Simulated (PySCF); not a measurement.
Consider 1,2,4-trifluorobenzene, `Fc1ccc(F)c(F)c1` (C6H3F3). Atom numbers as in the mapped SMILES `[F:1][c:2]1[cH:3][cH:4][c:5]([F:6])[c:7]([F:8])[cH:9]1`. These are map numbers, not IUPAC locants.

These are calculated values, ωB97X-D3(BJ)/def2-TZVP in PySCF (grid level 2) at geometries from PBE0-D3(BJ)/def2-SVP. ωB97X-D3(BJ) is ωB97X-V with D3(BJ) in place of VV10. Thermal corrections: PBE0-D3(BJ)/def2-SVP frequencies, unscaled, ideal gas at 298.15 K and 1 bar, quasi-RRHO entropy.

**Question.** Rank these of its sites by proton affinity, highest first.
A. C9 (aromatic carbon)
B. C3 (aromatic carbon)
C. C5 (aromatic carbon)
D. C2 (aromatic carbon)

**Answer.** B (750 kJ/mol), A (733 kJ/mol), C (712 kJ/mol), D (677 kJ/mol).

Not ranked, since the method can't order them against a listed neighbour: C4 (708 kJ/mol).

**Question.** For C3 (aromatic carbon), what are ΔE (electronic) and ΔG(298 K) of removing the proton again?

**Answer.** ΔE = 773 and ΔG = 720 kJ/mol, beside ΔH = 750 kJ/mol. The protonated species is `FC1=CCC(=[F+])C=C1F`.

**Question.** Of those listed, which site of protonation is favoured in DMF (IEF-PCM), and by how much?

**Answer.** C3 (aromatic carbon), by 13 kJ/mol over C9 (aromatic carbon); the gas phase favours the same one.

Known limits: the order of C5 and C4 is undecided: the gaps lie inside the method's error (some 10 kJ/mol, one structure a species).

A run of the PySCF calculation behind this (12 atoms in its input) took 64 min of wall time on one thread of Arm Neoverse V1, with a peak memory of 1.6 GiB. The host was shared, so the time is rough.
